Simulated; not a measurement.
Values are calculated unless marked as measured or tabulated.
All-electron atom: At+ in [Hg] 6p3 7s1 (not the ground configuration). Level of theory: scalar-relativistic Kohn-Sham, exchange-only B88, spin-polarised, spherical densities, finite nucleus; open shells are filled with parallel spins first (spin-orbit coupling, left out, can overturn this in heavy ions); Fermi nuclear charge, rms radius 5.5391 fm (a radial shooting solver on a logarithmic mesh with Libxc functionals).

Normalised radial functions P(r) = r R(r), r in bohr:

r           5d up    6s up  6s down
0.002146   0.0001   0.0695   0.0718
0.003468   0.0004   0.0874   0.0903
0.005649   0.0015   0.0984   0.1017
0.009129   0.0051   0.0870   0.0899
0.01475    0.0173   0.0331   0.0342
0.02403    0.0543  -0.0689  -0.0713
0.03884    0.1446  -0.1491  -0.1541
0.06277    0.2992  -0.0613  -0.0634
0.1023     0.3830   0.1791   0.1852
0.1653     0.0635   0.0915   0.0945
0.2671    -0.5082  -0.2909  -0.3008
0.4351    -0.2420   0.0850   0.0887
0.7031     0.7908   0.4165   0.4287
1.136      1.0108  -0.4208  -0.4398
1.851      0.4269  -0.8439  -0.8460
2.991      0.0653  -0.3591  -0.3425
4.834      0.0024  -0.0404  -0.0381
7.875      0.0000  -0.0007  -0.0007
12.73      0.0000  0.0000  0.0000

5d up: eigenvalue -51.307 eV, 2 radial nodes at r = 0.174, 0.490 bohr, <r> = 1.12 bohr, 90 % of the charge inside 1.67 bohr. 6s up: eigenvalue -31.110 eV, 5 radial nodes at r = 0.0176, 0.0714, 0.184, 0.411, 0.930 bohr, <r> = 1.91 bohr, 90 % of the charge inside 2.74 bohr. 6s down: eigenvalue -28.600 eV, 5 radial nodes at r = 0.0176, 0.0714, 0.184, 0.410, 0.928 bohr, <r> = 1.88 bohr, 90 % of the charge inside 2.69 bohr.

The calculation behind this took 0.27 s of wall time on one thread (processor not recorded).
